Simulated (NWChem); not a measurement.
# CH₃FN₂OSi; SMILES O1C=N[Si@@]1(F)N

```xyz
9

N     -1.2086     1.4534    -0.2029
Si     0.0262     0.3191    -0.1133
F      1.4071     1.1348    -0.0163
N     -0.0496    -1.1489    -1.0835
C     -0.0436    -1.7317     0.0622
O      0.0171    -0.9080     1.1416
H     -1.0934     2.4166     0.0858
H     -2.1584     1.2145    -0.4570
H     -0.0859    -2.8132     0.2653
```
Atoms are numbered in this order, from 1.

Program: NWChem. Pople sets run with spherical d functions. Coordinates come from a PBE0/def2-SVP optimisation. Atomic charges in e: unrestrained fits to the electrostatic potential beside Mulliken populations; buried atoms are poorly determined by the fit.

For level Hartree-Fock/6-31G*:

```yaml
ESP N1: -1.27
Mulliken N1: -1.06
ESP Si2: 1.69
Mulliken Si2: 1.52
Mulliken F3: -0.52
Mulliken N4: -0.66
Mulliken C5: 0.43
```

**Question.** What are these values for level B3LYP/def2-SVP?

**Answer.** The ESP N1 is -1.08, the Mulliken N1 comes out as -0.34 and the ESP Si2 comes out as 1.47. The Mulliken Si2 is 0.84 and the Mulliken F3 is -0.31. The Mulliken N4 is -0.35 and the Mulliken C5 comes out as 0.26.
